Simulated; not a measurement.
The numbers below are computed, except where a source is named.
Species: Bi4+. Configuration: [Xe] 4f14 5d10 6s1.

Level of theory: Dirac Kohn-Sham, PBE, spin-unpolarised, spherical densities, point nucleus (a radial shooting solver on a logarithmic mesh with Libxc functionals).

Energy parts (eV):
| part | energy |
|---|---|
| total | -587169.03 |
| kinetic | 686922.78 |
| electron-nucleus | -1485757.45 |
| Hartree | 222480.74 |
| exchange-correlation | -10815.10 |

Orbitals (lengths in bohr, moments of r in powers of bohr; <r^-3> diverges for s and p1/2; r(90%) holds 90 % of the orbital's charge):
orbital  occ.  eigenvalue (eV)  r(90%)  <r^-3>  small-component weight
1s1/2       2        -90564.27  0.0290       -                1.01e-01
2s1/2       2        -16290.67   0.103       -                2.33e-02
2p1/2       2        -15650.88  0.0902       -                2.34e-02
2p3/2       4        -13330.64   0.102   24410                2.05e-02
3s1/2       2        -3963.096   0.252       -                7.84e-03
3p1/2       2        -3674.585   0.244       -                7.79e-03
3p3/2       4        -3155.060   0.266    5794                6.95e-03
3d3/2       4        -2683.503   0.240    1019                6.84e-03
3d5/2       6        -2573.397   0.247   826.8                6.61e-03
4s1/2       2        -941.3710   0.540       -                2.72e-03
4p1/2       2        -815.9967   0.548       -                2.62e-03
4p3/2       4        -687.9587   0.597    1435                2.29e-03
4d3/2       4        -484.3954   0.619   229.8                2.09e-03
4d5/2       6        -460.5026   0.635   182.1                2.01e-03
4f5/2       6        -196.3659   0.693   40.66                1.65e-03
4f7/2       8        -190.8734   0.703   38.48                1.62e-03
5s1/2       2        -198.3225    1.18       -                7.46e-04
5p1/2       2        -154.8737    1.27       -                6.58e-04
5p3/2       4        -130.1628    1.40   273.3                5.56e-04
5d3/2       4         -69.2714    1.76   30.61                3.75e-04
5d5/2       6         -66.1618    1.82   23.77                3.53e-04
6s1/2       1         -50.8867    2.78       -                1.52e-04

The highest occupied level is 6s1/2 at -50.887 eV. For comparison, the ionisation energy in NIST's Atomic Spectra Database is 54.86 eV (measured). In exact Kohn-Sham theory the highest level is minus the ionisation energy, but local and semilocal functionals leave it too shallow, through self-interaction and a potential that decays too fast; potentials with the right tail come closer. Summed over all electrons, <r^2> = 35.86 bohr^2, which gives a Langevin (diamagnetic) susceptibility term of -28.4 x 10^-6 cm^3/mol.

Beside tabulated values, note that spin-unpolarised runs miss the spin-polarisation part of the exchange energy of open shells.

Time and hardware: the calculation behind this took 0.24 s (wall time) on one thread (processor not recorded).
